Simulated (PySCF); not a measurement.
## Magnetic susceptibility: SMILES [GeH3][CH2]c1ccco1, C5H8GeO

Geometry:
| atom | x (Å) | y (Å) | z (Å) |
| --- | --- | --- | --- |
| Ge1 | -2.337 | 0.392 | -0.100 |
| C2 | -0.994 | -1.057 | -0.136 |
| C3 | 0.344 | -0.431 | -0.016 |
| C4 | 1.621 | -0.905 | 0.015 |
| C5 | 2.461 | 0.229 | 0.151 |
| C6 | 1.636 | 1.307 | 0.192 |
| O7 | 0.354 | 0.915 | 0.091 |
| H8 | -2.286 | 1.155 | 1.179 |
| H9 | -2.156 | 1.333 | -1.242 |
| H10 | -3.709 | -0.200 | -0.217 |
| H11 | -1.066 | -1.630 | -1.064 |
| H12 | -1.160 | -1.762 | 0.682 |
| H13 | 1.930 | -1.929 | -0.051 |
| H14 | 3.530 | 0.231 | 0.209 |
| H15 | 1.826 | 2.358 | 0.286 |

Level of theory: GIAO KT3/pcSseg-1 magnetisability, rotational g tensor and spin-rotation constants, non-relativistic, gas phase in PySCF. Geometry: GFN2-xTB.

The calculation is non-relativistic, which matters for the atoms heavier than Zn.

Problem. How diamagnetic is it, and how anisotropic?

Solution. Isotropic -1341 × 10⁻³⁰ J/T², or -80.8 × 10⁻⁶ cm³/mol; principal values -1717, -1212, -1094 × 10⁻³⁰ J/T², anisotropy 573 × 10⁻³⁰ J/T² (root of half the summed squared differences of the principal values). The susceptibility is in cgs units.

Problem. Split it along the inertial axes a, b, c into diamagnetic and paramagnetic parts about the centre of mass, with the quadrupole moment.

Solution. 
```tsv
axis	χ (10⁻⁶ cm³/mol)	diamagnetic (10⁻⁶ cm³/mol)	paramagnetic (10⁻⁶ cm³/mol)	summed x² of all electrons (Å²)	quadrupole Θ (D Å)
a	-71.4	-328.7	257.3	283.6	+0.96
b	-67.5	-1272.0	1204.5	61.2	+4.23
c	-103.4	-1462.7	1359.3	16.3	-5.20
```
Anisotropies 2χaa − χbb − χcc = +28.1 and 2χbb − χaa − χcc = +39.9 × 10⁻⁶ cm³/mol. Θ is traceless in Buckingham's convention.

Problem. And the rotational g tensor?

Solution. 
| axis | rotational constant (GHz) | g | nuclear part | electronic part |
| --- | --- | --- | --- | --- |
| a | 5.7749 | -0.0620 | 0.6360 | -0.6980 |
| b | 0.9501 | -0.0128 | 0.5248 | -0.5376 |
| c | 0.8280 | +0.0050 | 0.5337 | -0.5288 |

Asymmetric top; isotopes 12C, 74Ge, 1H, 16O; no vibrational averaging.

The PySCF run behind this (15 atoms in its input) took 40 s of wall time on one thread of Arm Neoverse V1, with a peak memory of 0.73 GiB. The host was shared with other jobs.
